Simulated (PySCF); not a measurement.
# Quadrupole couplings in In(NH3)Me3 (SMILES [CH3][In]([CH3])([CH3])<-[NH3])

Cartesian coordinates in Å; atom numbers follow the order of the lines, from 1:
```xyz
17

In   -0.046   -0.014   -0.444
N     0.219    0.064    1.969
H    -0.680    0.189    2.432
H     0.821    0.834    2.257
H     0.631   -0.797    2.328
C     2.090   -0.045   -0.912
H     2.244   -0.098   -2.002
H     2.586   -0.923   -0.469
H     2.599    0.862   -0.552
C    -1.146    1.870   -0.611
H    -1.367    2.093   -1.667
H    -0.565    2.716   -0.212
H    -2.108    1.825   -0.077
C    -1.172   -1.889   -0.482
H    -2.117   -1.803    0.077
H    -0.589   -2.721   -0.056
H    -1.427   -2.164   -1.518
```

[PySCF 2.14 with density-fitted X2C routines: field gradients with picture change; PBE0/pcSseg-1 (x2c-TZVPall-2c with s functions decontracted on In), spin–orbit X2C-1e with SNSO screening, isolated molecule, Gaussian nuclear model, PBE0-D3(BJ)/def2-SVP geometry]

Quadrupole moments (barn): 115In 0.77, 14N 0.02044.

(1) Give Vzz, the asymmetry η and eQq/h.

(2) What do the heavy atoms' gradients become without picture change?

Results:

(1) 
```tsv
nucleus	atoms	Vzz (au)	η	eQq/h (MHz)
115In	In1	5.046	0.00	912.9
14N	N2	-0.759	0.00	-3.65
```

(2) 
```json
{"atoms": "In1", "with picture change": "5.046", "without": "5.536"}
```

Vzz in au. Without picture change the untransformed operator acts on decoupled orbitals, whose amplitude near the nucleus is too large.

Cost: the PySCF run behind this (17 atoms in its input) took 2.5 min of wall time on one thread of Intel Xeon Platinum 8488C, with a peak memory of 1.5 GiB. The host was shared, so the time is rough.
